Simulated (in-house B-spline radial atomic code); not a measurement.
**RPA and G0W0 on PBEsol: Fr II (Fr+)**

Configuration [Xe] 4f14 5d10 6s2 6p6, mean-field start PBEsol. Computed with an all-electron radial atomic-structure program (B-spline basis): all electrons, scalar-relativistic (spin-free one-electron X2C), finite nucleus, each spin shell either full or empty, empty states to l = 9 with an (l + 1/2)⁻⁴ tail; G0W0 by contour deformation at full frequency.

Without the two-electron picture change, the correlation of inner shells comes somewhat too large for so heavy an element.

Spin-orbit coupling, left out, splits p levels strongly here.

Command:
```bash
python run_gw.py task.json out
```
Settings (radii: box in bohr, nucleus in fm):
```
Z                        87
electrons                86
configuration            [Xe] 4f14 5d10 6s2 6p6
hamiltonian              x2c
method                   pbesol
lmax                     9
rms_radius               5.6951
spin_polarised           False
box_radius               23.78
intervals                69
```

Run time, properties included: 10 s on 1 thread of Arm Neoverse N1, with other jobs on the host.

Energies (hartree):

```tsv
term	value
mean-field total	-24258.49945
Hartree-Fock functional on these orbitals	-24258.40237
direct second order	-8.7992
second-order exchange	2.1606
SOSEX correction	2.0377
```

**Question.** What is the RPA correlation energy, and what remains with SOSEX?

**Answer.** RPA gives -7.7383 hartree (-2.45 eV per electron); RPA + SOSEX gives -5.7006, and the second-order doubles -6.6386 hartree (no singles). SOSEX takes back 26 % of the RPA value.

Quasi-particle levels (eV):

| level | occupied | mean field | Σx - vxc | Σc | QP weight | G0W0 |
| --- | --- | --- | --- | --- | --- | --- |
| 6p | yes | -17.496 | -4.19 | ? | ? | ? |
| 7s | no | -5.797 | 2.76 | -0.97 | 0.967 | -4.009 |

G0W0 = mean field + (Σx - vxc) + Σc, with Σc (partial-wave tail included) taken at the quasi-particle energy. Only the outer levels were computed. Levels of low weight are left out.

**Question.** Where does G0W0 put 6p?

**Answer.** At -22.213 eV, with Σc = -0.53 eV and a quasi-particle weight of 0.901. The tabulated removal energy is 22.4 ± 1.9 eV (NIST, semi-empirical); the calculation leaves out spin-orbit coupling, Breit and QED terms, and what these don't explain is the method's own error.
